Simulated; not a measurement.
Mulliken charges of CH₄FGaS, SMILES `[CH3][Ga]([F])[SH]` from PBE/def2-TZVPP (PBE0-D4/def2-TZVP geometry).

```csv
atom,x (Å),y (Å),z (Å),charge (e)
C1,0.137,0.895,-0.821,-0.367
Ga2,0.301,-0.260,0.738,0.511
F3,1.478,0.171,1.972,-0.348
S4,-0.759,-2.098,1.284,-0.240
H5,-0.119,1.905,-0.496,0.113
H6,-0.626,0.534,-1.509,0.108
H7,1.097,0.939,-1.339,0.112
H8,-1.510,-2.087,0.170,0.111
```

Q: By hand: the dipole of these point charges (1 e Å = 4.8032 D).

A: Σ q r = (-0.354, 0.129, -0.666) e Å, of length 0.765 e Å = 3.67 D.

Q: How does the dipole of the full density compare? (Best estimate.)

A: The calculation gave: (-0.302, 0.132, -0.595) e Å, 3.27 D; the point charges give 1.12 times that, at 2° from its direction.

Point charges leave out the atoms' own dipoles, such as those of lone pairs, and Mulliken's split depends on the basis, so the close match here is no proof of good charges.

Wall-clock times of runs on this molecule (8 atoms): PBE0-D4/def2-TZVPP single point, 2.4 s; PBE0-D4/def2-TZVP vibrational analysis, 93 s. They ran on 4 threads of Arm Neoverse V1 (where recorded). Some hosts were shared, so the times are rough. The program was a development build.
